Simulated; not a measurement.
A CCSD(T) single point on C2H6B2O2, SMILES `BC1BOCO1`.

```yaml
crystal:
  periodic: [false, false, false]
  atoms:
    - {symbol: B, position_ang: [-1.812448, 0.706395, -0.308533]}
    - {symbol: C, position_ang: [-0.397547, 0.472784, 0.230651]}
    - {symbol: B, position_ang: [0.717947, 0.391078, -0.896772]}
    - {symbol: O, position_ang: [1.526575, -0.637172, -0.575063]}
    - {symbol: C, position_ang: [1.119891, -1.180506, 0.679375]}
    - {symbol: O, position_ang: [-0.179904, -0.756890, 0.930655]}
    - {symbol: H, position_ang: [-2.061574, 1.778811, -0.776391]}
    - {symbol: H, position_ang: [-2.635511, -0.158466, -0.302282]}
    - {symbol: H, position_ang: [-0.088922, 1.349807, 0.840164]}
    - {symbol: H, position_ang: [0.916692, 1.065279, -1.855702]}
    - {symbol: H, position_ang: [1.828423, -0.815319, 1.437556]}
    - {symbol: H, position_ang: [1.143377, -2.270902, 0.630441]}
basis:
  gaussian: {orbitals: def2-TZVPP}
correlation: {method: ccsd_t}
```

```sh
$ dft run in.yaml --threads 4 --pin off --events-out ev --progress --plain --max-ram 10444MiB
```

Output of the program, abridged:

```
Functional definition: HF
  name "HF"
  cite "Fock, Z. Phys. 61, 126 (1930) doi:10.1007/BF01340294"
  parent pbe
  exchange = exact_x
  correlation = 0
1643 factors; integrals over basis functions are off by at most 1.1e-3 eV
mean field evaluation 1: about -7572.6690 eV, gradient 3.9e1 eV
mean field evaluation 2: about -7573.0020 eV, gradient 4.0e1 eV
mean field evaluation 4: about -7576.7758 eV, gradient 5.0e0 eV
mean field evaluation 8: about -7576.8530 eV, gradient 2.9e-1 eV
mean field -7576.85350318 eV, -278.4442304660 hartree, gradient 1.3e-6 eV, S^2 0.000000; 0 other end points of the search recorded, 0 dependent functions left out
6 core orbitals not correlated: weight in the atoms' cores, before any rotation towards them, 1.000 or more for the frozen orbitals, at most 0.000 for the correlated occupied ones
reference -7576.85350318 eV, -278.4442304660 hartree; 16, 16 occupied and 248, 248 virtual orbitals, 1643 factors
second order -26.89025328 eV of doubles, -0.00000000 eV of singles
cycle   1  -27.12247790 eV  change   -2.3e-1 eV  update   1.2e-1
cycle   2  -27.80851725 eV  change   -6.9e-1 eV  update   3.4e-2
cycle   3  -27.97038536 eV  change   -1.6e-1 eV  update   2.0e-2
cycle   4  -27.95093664 eV  change    1.9e-2 eV  update   5.7e-3
cycle   5  -27.94844273 eV  change    2.5e-3 eV  update   3.0e-3
cycle   6  -27.95004508 eV  change   -1.6e-3 eV  update   9.7e-4
cycle   7  -27.94958902 eV  change    4.6e-4 eV  update   3.7e-4
cycle   8  -27.94937487 eV  change    2.1e-4 eV  update   1.3e-4
cycle   9  -27.94944013 eV  change   -6.5e-5 eV  update   5.4e-5
cycle  10  -27.94946467 eV  change   -2.5e-5 eV  update   2.2e-5
perturbative correction -1.13295226 eV, -0.0416352276 hartree
Total energy: -7605.93592010 eV, -279.5129895752 hartree
```

It took 4.2 min on 4 threads of an Arm Neoverse V1 on a shared host, with 7.6 GiB of host memory at the peak.

MP2 recovers 92.5 % of the CCSD(T) correlation energy and the triples give 3.9 %; T1 = 0.0144.
